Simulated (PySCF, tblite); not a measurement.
Isomers of C2H8N2Si2. Calculated harmonic vibrations of the isolated species, GFN2-xTB (tblite), most abundant isotopes, no scaling. This tight-binding method is rough: wavenumbers can miss measured ones by several per cent, in bad cases by 10 to 20. Modes of hydrogen on silicon can be 10 to 20 % off. One conformer each.

Electronic energies: PBE0-D3(BJ)/def2-SVP at its own geometries (PySCF, gas phase).

| SMILES | electronic energy, lowest = 0 (kJ/mol) |
| --- | --- |
| C#C[SiH2]N[SiH2]N | 141.8 |
| C=C[SiH]1N[SiH2]N1 | 0.0 |
| C=CN1[SiH2]N[SiH2]1 | 24.9 |
| N#CC[SiH2][SiH2]N | 141.8 |

Problem. How do GFN2-xTB zero-point energies change the relative energies?

Solution. 
```
             SMILES  ZPE (kJ/mol)  of it from modes above 1550 cm⁻¹  electronic (kJ/mol)  with ZPE, lowest = 0 (kJ/mol)  lowest mode (cm⁻¹)  rings
 C=C[SiH]1N[SiH2]N1         253.4                             147.5                  0.0                            0.0                  28      1
C=CN1[SiH2]N[SiH2]1         250.7                             141.0                 24.9                           22.2                 102      1
  C#C[SiH2]N[SiH2]N         241.6                             148.4                141.8                          130.0                  36      0
  N#CC[SiH2][SiH2]N         245.7                             143.8                141.8                          134.1                  43      0
```

The zero-point energies span 11.8 kJ/mol, from `C#C[SiH2]N[SiH2]N` to `C=C[SiH]1N[SiH2]N1`. The order is unchanged.

Problem. And how do the electronic energies of GFN2-xTB itself compare?

Solution. `C=C[SiH]1N[SiH2]N1` 92.2; `C=CN1[SiH2]N[SiH2]1` 0.0; `C#C[SiH2]N[SiH2]N` 173.8; `N#CC[SiH2][SiH2]N` 224.3 kJ/mol, lowest = 0. Against the energies above, taken from the same isomer `C=C[SiH]1N[SiH2]N1`, the largest difference is 117.1 kJ/mol. The two levels were optimised apart and needn't hold the same conformer.

Problem. What do entropy and thermal enthalpy add at 298.15 K and 1 bar (rigid rotor, harmonic oscillator, one conformer each)?

Solution. 
```json
{"SMILES": "C=C[SiH]1N[SiH2]N1", "point group": "C1", "symmetry number": "1", "S (J/(mol K))": "393.7", "H − H(0) (kJ/mol)": "26.70", "ZPE + H − H(0) − TS (kJ/mol)": "162.7"}
{"SMILES": "C=CN1[SiH2]N[SiH2]1", "point group": "Cs", "symmetry number": "1", "S (J/(mol K))": "366.9", "H − H(0) (kJ/mol)": "24.67", "ZPE + H − H(0) − TS (kJ/mol)": "166.0"}
{"SMILES": "C#C[SiH2]N[SiH2]N", "point group": "C1", "symmetry number": "1", "S (J/(mol K))": "413.6", "H − H(0) (kJ/mol)": "29.49", "ZPE + H − H(0) − TS (kJ/mol)": "147.8"}
{"SMILES": "N#CC[SiH2][SiH2]N", "point group": "C1", "symmetry number": "1", "S (J/(mol K))": "401.7", "H − H(0) (kJ/mol)": "27.88", "ZPE + H − H(0) − TS (kJ/mol)": "153.9"}
```

Wall-clock times with 14 atoms in the input: PBE0-D3(BJ)/def2-SVP geometry optimisation in PySCF (4 runs), 47 s to 1.7 min each. They ran on one thread of Arm Neoverse V1 or Arm Neoverse V2. The times give a sense of scale. The hosts were shared with other jobs, which can slow a run.
